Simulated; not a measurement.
Results of a calculation; reference values are marked as such.
Species: Md III. Configuration: [Rn] 5f13 (the NIST ground configuration).

Code: a radial shooting solver on a logarithmic mesh with Libxc functionals. Model: scalar-relativistic Kohn-Sham, B86b exchange with PBE correlation, spin-polarised, spherical densities, point nucleus; open shells are filled with parallel spins first (spin-orbit coupling, left out, can overturn this in heavy ions).

Energy parts (eV):
total: -970231.89
kinetic: 1199928.54
electron-nucleus: -2509477.73
Hartree: 354643.83
exchange-correlation: -15326.53

Orbitals (lengths in bohr, moments of r in powers of bohr; <r^-3> diverges for s and p1/2; r(max) is where P^2 peaks):
| orbital | occ. | eigenvalue (eV) | r(max) | <1/r> | <r^-3> | <r^4> |
|---|---|---|---|---|---|---|
| 1s down | 1 | -146718.3 | 0.006740 | 148.2 | - | 1.158e-07 |
| 1s up | 1 | -146718.3 | 0.006740 | 148.2 | - | 1.158e-07 |
| 2s up | 1 | -28477.15 | 0.04142 | 34.91 | - | 0.00001510 |
| 2s down | 1 | -28477.15 | 0.04142 | 34.91 | - | 0.00001510 |
| 2p up | 3 | -22710.31 | 0.03660 | 27.27 | 71590 | 0.00001547 |
| 2p down | 3 | -22710.30 | 0.03660 | 27.27 | 71590 | 0.00001547 |
| 3s up | 1 | -7405.458 | 0.1182 | 12.70 | - | 0.0005322 |
| 3s down | 1 | -7405.311 | 0.1182 | 12.70 | - | 0.0005322 |
| 3p up | 3 | -5840.473 | 0.1237 | 10.60 | 18030 | 0.0006937 |
| 3p down | 3 | -5840.315 | 0.1237 | 10.60 | 18030 | 0.0006937 |
| 3d up | 5 | -4690.543 | 0.1016 | 9.712 | 1817 | 0.0005441 |
| 3d down | 5 | -4690.418 | 0.1016 | 9.712 | 1817 | 0.0005440 |
| 4s up | 1 | -1994.188 | 0.2622 | 5.563 | - | 0.01027 |
| 4s down | 1 | -1994.095 | 0.2622 | 5.563 | - | 0.01027 |
| 4p up | 3 | -1485.983 | 0.2854 | 4.740 | 4979 | 0.01517 |
| 4p down | 3 | -1485.909 | 0.2855 | 4.740 | 4978 | 0.01517 |
| 4d up | 5 | -1047.727 | 0.2879 | 4.273 | 465.5 | 0.01860 |
| 4d down | 5 | -1047.643 | 0.2879 | 4.273 | 465.4 | 0.01859 |
| 4f up | 7 | -607.4094 | 0.2458 | 3.933 | 107.6 | 0.01866 |
| 4f down | 7 | -607.2713 | 0.2458 | 3.933 | 107.6 | 0.01866 |
| 5s up | 1 | -470.4176 | 0.5324 | 2.578 | - | 0.1656 |
| 5s down | 1 | -469.9919 | 0.5323 | 2.579 | - | 0.1654 |
| 5p up | 3 | -307.3705 | 0.5983 | 2.175 | 1294 | 0.2858 |
| 5p down | 3 | -306.8272 | 0.5982 | 2.176 | 1296 | 0.2855 |
| 5d up | 5 | -156.7447 | 0.6662 | 1.828 | 101.8 | 0.5494 |
| 5d down | 5 | -156.1245 | 0.6659 | 1.829 | 101.9 | 0.5492 |
| 6s up | 1 | -77.3088 | 1.116 | 1.085 | - | 4.085 |
| 6s down | 1 | -76.7908 | 1.116 | 1.084 | - | 4.113 |
| 6p up | 3 | -40.3865 | 1.372 | 0.8210 | 187.5 | 11.81 |
| 6p down | 3 | -40.0354 | 1.374 | 0.8183 | 185.8 | 11.96 |
| 5f up | 7 | -20.6172 | 0.8041 | 1.251 | 12.29 | 4.578 |
| 5f down | 6 | -20.0380 | 0.8041 | 1.247 | 12.23 | 4.756 |

The highest occupied level is 5f down at -20.038 eV. For comparison, the ionisation energy in NIST's Atomic Spectra Database is 24.3 eV (semi-empirical). In exact Kohn-Sham theory the highest level is minus the ionisation energy, but local and semilocal functionals leave it too shallow, through self-interaction and a potential that decays too fast; potentials with the right tail come closer. Spin moment in Bohr magnetons: 1. The density falls to 0.001 e/bohr^3 at r = 3.46 bohr.

Timing: the calculation behind this needed 0.53 s (wall time) on one thread (processor not recorded).
